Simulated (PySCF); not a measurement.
## Working with the constants of BiAt⁺

UHF constants of BiAt⁺, ²Π (doublet), unpaired electrons π ↑ (basis Bi def2-SVP with ECP60, At def2-SVP with ECP60; scalar-relativistic core potentials; PySCF 2.14; masses 208.9804 and 209.9871 u):

* ωe: 176.4 cm⁻¹
* ωexe: 0.413 cm⁻¹
* Be: 0.020838 cm⁻¹
* αe: 4.1e-05 cm⁻¹

Task: What force constant and bond length do these constants imply?

Result: Reduced mass μred = 104.74 u; k = 5.8918×10⁻⁷·μred·ωe² (u, cm⁻¹, mdyn/Å) = 1.92 mdyn/Å; Re = √(16.8576/(μred·Be)) (u, cm⁻¹, Å) = 2.779 Å.

Task: Estimate the centrifugal constant D from the Kratzer relation and find the Dunham coefficient a1.

Result: D = 4Be³/ωe² = 1.16e-09 cm⁻¹; a1 = −1 − αeωe/(6Be²) = -3.78.

Spin–orbit coupling is left out, which matters for elements this heavy, above all for dissociation energies. Hartree–Fock leaves out correlation, which carries a large part of most bond energies and some tenths to 1 eV of ionisation energies. The state was picked by a PBE0 search and need not be the measured ground state.
